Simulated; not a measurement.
A set of 12 reactions (group exchange), with CCSD(T)/CBS values in kJ/mol:

```json
{"reaction": "`CC[SiH2]P` + `[CH3][GeH3]` → `[CH3][GeH2][SiH2]P` + `CC`", "ΔE": "-27.5"}
{"reaction": "`C=CN[SiH2]Cl` + CH₄ → `C=CN[SiH2]C` + HCl", "ΔE": "113.2"}
{"reaction": "`[OH][Cd][O][SiH3]` + `C=[CH][GaH2]` → `[SiH3]/C=[CH]\\[GaH2]` + `[OH][Cd][OH]`", "ΔE": "108.2"}
{"reaction": "`[CH3][AlH][Se]C` + `CC=S` → `C[Se]CC=S` + `[CH3][AlH2]`", "ΔE": "154.8"}
{"reaction": "`F[Si](F)(F)Br` + `CC/C=[CH]/[AlH2]` → `F[Si](F)(F)[AlH2]` + `CC/C=C\\Br`", "ΔE": "152.7"}
{"reaction": "`BCB(N)[SiH3]` + `C[SiH3]` → `NB([SiH3])C[SiH3]` + `BC`", "ΔE": "4.7"}
{"reaction": "`C[SiH2]O[SiH2]N` + `[SiH3]N[SiH2]S` → `C[SiH](S)N[SiH3]` + `N[SiH2]O[SiH3]`", "ΔE": "0.8"}
{"reaction": "`CCC(N)F` + `CC=N` → `CC(=N)C(N)F` + `CC`", "ΔE": "-8.0"}
{"reaction": "`C[CH2][SbH][SH]` + `CC(C)C(C)C` → `[SH][SbH2]` + `CCCC(C)C(C)C`", "ΔE": "26.3"}
{"reaction": "`[NH2][Zn][OH]` + SiH₄ → `[OH][Zn][SiH3]` + NH₃", "ΔE": "-21.7"}
{"reaction": "`C#CC[SiH3]` + `[CH3][GeH2][CH3]` → `C#[C][GeH]([CH3])[CH3]` + `C[SiH3]`", "ΔE": "-51.3"}
{"reaction": "`C=N[SiH2]N[SiH3]` + `C=CCC` → `C=CC[SiH3]` + `C=N[SiH2]NC`", "ΔE": "99.9"}
```

Program: an electronic-structure code. Geometries: PBE0-D4/def2-TZVP. ΔE: electronic, gas phase. CCSD(T)/CBS is the MP2 limit (def2-TZVPP, def2-QZVPP) plus CCSD(T) − MP2 in def2-TZVPP, frozen cores. This one scheme is used for every species. Double bonds are as drawn, so ΔE can hold a change between cis and trans. DFT in def2-TZVPP. B3LYP here is the variant with VWN-RPA as its local correlation; programs differ in this. Elements past krypton have def2 core potentials. For Br, Cd, Ga, Ge, Sb, Se outer-core shells are correlated without core-valence functions, which leaves a few kJ/mol of doubt a bond. Scalar relativity is left out up to krypton. One conformer a species, not always the lowest.

Q: Give the mean, mean absolute and largest difference (level minus CCSD(T)/CBS, kJ/mol) for: PBE-D4, PBE0-D4, B3LYP-D4, ωB97X-V, ωB97M-V, B2PLYP, r2SCAN, B3LYP, HF/def2-TZVPP, SCS-MP2/def2-TZVPP, HF/def2-QZVPP, SCS-MP2/def2-QZVPP, MP2/CBS(def2), CCSD/CBS(def2). (Estimate.)

A: Computed: 
```
             level  mean  mean absolute  largest
            PBE-D4  -6.6            9.1    -22.3
           PBE0-D4  -4.0            5.8    -12.6
          B3LYP-D4  -1.7            3.8     -8.6
           ωB97X-V  -1.1            3.1     -8.9
           ωB97M-V  -0.2            2.9     -7.6
            B2PLYP   1.2            2.4     10.7
            r2SCAN  -0.6            3.2      6.2
             B3LYP   0.4            4.4     10.7
     HF/def2-TZVPP   7.9           10.3     45.7
SCS-MP2/def2-TZVPP   1.9            3.9     13.3
     HF/def2-QZVPP   8.4           10.7     46.0
SCS-MP2/def2-QZVPP   2.6            3.8     10.9
     MP2/CBS(def2)   2.1            3.4      9.1
    CCSD/CBS(def2)   1.2            1.6      5.8
```

The largest T1 diagnostic in the set is 0.017, for `[OH][Cd][OH]` (customary mark 0.02).

CCSD(T)/CBS is a level of theory with its own doubt, and the functionals carry their triple-zeta basis error, so these figures describe this set and don't rank the functionals.

Wall times of runs on species here (2 to 26 atoms): PBE-D4/def2-TZVPP single point (46 runs), 0.25 to 17 s each on 2 to 6 threads, plus one NVIDIA H100 GPU for 5 of the runs; B3LYP-D4/def2-TZVPP single point (46 runs), 0.25 to 34 s each on 2 to 6 threads, plus one NVIDIA H100 GPU for 5 of the runs; wB97X-V/def2-TZVPP single point (46 runs), 0.6 to 44 s each on 2 to 6 threads, plus one NVIDIA H100 GPU for 5 of the runs; CCSD(T)/def2-QZVPP single point (8 runs), 0.95 s to 6.2 min each on 2 threads, plus one NVIDIA H100 GPU for 2 of the runs; PBE0-D4/def2-TZVP relaxation (46 runs), 0.65 s to 2.2 min each on 2 to 6 threads, plus one NVIDIA H100 GPU for 5 of the runs; PBE0-D4/def2-TZVP vibrational analysis (31 runs), 1.5 s to 4.2 min each on 2 to 4 threads. They ran on various AMD EPYC, Arm Neoverse and Intel Xeon processors (where recorded). Some hosts and some GPUs were shared with other jobs. The program was a development build.
